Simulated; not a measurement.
Reactions of Cl₂GeH₄SSi, SMILES `Cl[SiH2][S][GeH2][Cl]`.

Gas-phase electronic energies from the program, PBE0-D4/def2-TZVP geometries. CCSD(T)/CBS adds triple-zeta CCSD(T) − MP2 to the extrapolated MP2 energy (def2 sets, frozen cores). This one scheme is used for every species, atoms too. Functionals use def2-TZVPP. No spin–orbit coupling; open shells (•) take unrestricted orbitals. Spin–orbit coupling would lower the free atoms: a little for F. def2 core potentials past Kr. For Ge, I, Se outer-core shells are correlated without core-valence functions, so the limit isn't a true one: a few kJ/mol of doubt a bond, and 10 to 20 or more in all where bonds break to atoms. Scalar relativity is left out up to krypton. Each species was taken in one conformer, which may not be the lowest.

```
                                                                  reaction  r2SCAN-D4 (eV)  CCSD(T)/CBS(def2) (eV)
              `Cl[SiH2][S][GeH2][Cl]` + F• → `Cl[SiH][S][GeH2][Cl]`• + H–F           -2.08                   -2.02
          `Cl[SiH2][S][GeH2][Cl]` + H₂Se → `[Cl][GeH2][SeH]` + `S[SiH2]Cl`            0.01                    0.03
         `Cl[SiH2][S][GeH2][Cl]` + `CCI` → `Cl[SiH2]CI` + `C[S][GeH2][Cl]`            0.85                    0.83
`Cl[SiH2][S][GeH2][Cl]` + `F[C](F)F`• → `Cl[SiH][S][GeH2][Cl]`• + `FC(F)F`           -0.76                   -0.80
```

Largest T1 diagnostic: 0.014, for `F[C](F)F`•.

Wall-clock times of runs on species here (2 to 9 atoms): PBE0-D4/def2-TZVPP single point (11 runs), 0.15 to 24 s each on 2 to 4 threads, plus one NVIDIA H100 GPU for one of the runs; PBE0-D4/def2-TZVP vibrational analysis (8 runs), 1.2 s to 2.8 min each on 2 to 4 threads. They ran on various AMD EPYC, Arm Neoverse and Intel Xeon processors (where recorded). Some hosts and some GPUs were shared, and the program was a development build.
